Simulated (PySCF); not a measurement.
# Hg(OCH3)2 at several levels of theory

Computed with PySCF 2.14.0 (density fitting, no spin-orbit coupling) at the geometry relaxed with PBE0:

```xyz
11
Hg(OCH3)2 (singlet)
Hg    0.0000    0.0000   -0.0363
O     1.8947    0.5153    0.0899
C     2.8202    0.0613   -0.8510
H     2.6100    0.4005   -1.8849
H     3.8073    0.4720   -0.5731
H     2.9251   -1.0417   -0.8793
O    -1.8947   -0.5153    0.0898
C    -2.8202   -0.0612   -0.8510
H    -2.6100   -0.4003   -1.8849
H    -3.8073   -0.4720   -0.5731
H    -2.9251    1.0418   -0.8792
```

| level | basis | state | HOMO (eV) | gap (eV) | charge on Hg1 (e) | dipole about the centre of mass (D) | largest force component (eV/Å) |
| --- | --- | --- | --- | --- | --- | --- | --- |
| PBE0 | Hg def2-SVP with ECP60, O def2-SVP, C def2-SVP, H def2-SVP | singlet | -7.18 | 6.10 | 0.68 | 1.78 | 0.01 |
| HF | the same | singlet | -11.07 | 13.23 | 1.00 | 2.02 | 0.66 |

Charges are Mulliken's, which hang on the basis. The relaxation used the grid (50, 194), these runs (75, 302) or, all-electron (x2c bases, spin-free X2C Hamiltonian), (99, 590).

Q: What does wB97X with Hg def2-SVP with ECP60, O def2-SVP, C def2-SVP, H def2-SVP give here?

A: state singlet, HOMO (eV) -9.58, gap (eV) 10.58, charge on Hg1 (e) 0.72, dipole about the centre of mass (D) 1.80, largest force component (eV/Å) 0.24. Time: 12 s on 2 threads of Arm Neoverse V1, with other jobs on the host, from an already converged density.

In the first row's basis the gap widens with exact exchange: 6.1 eV for PBE0 (a fixed share); 10.6 to 13.2 eV for wB97X, Hartree–Fock (rising or full at long range).

No frequency check is given that shows the relaxed geometry to be a minimum, and it was reached by following one of several unstable modes of a saddle point.
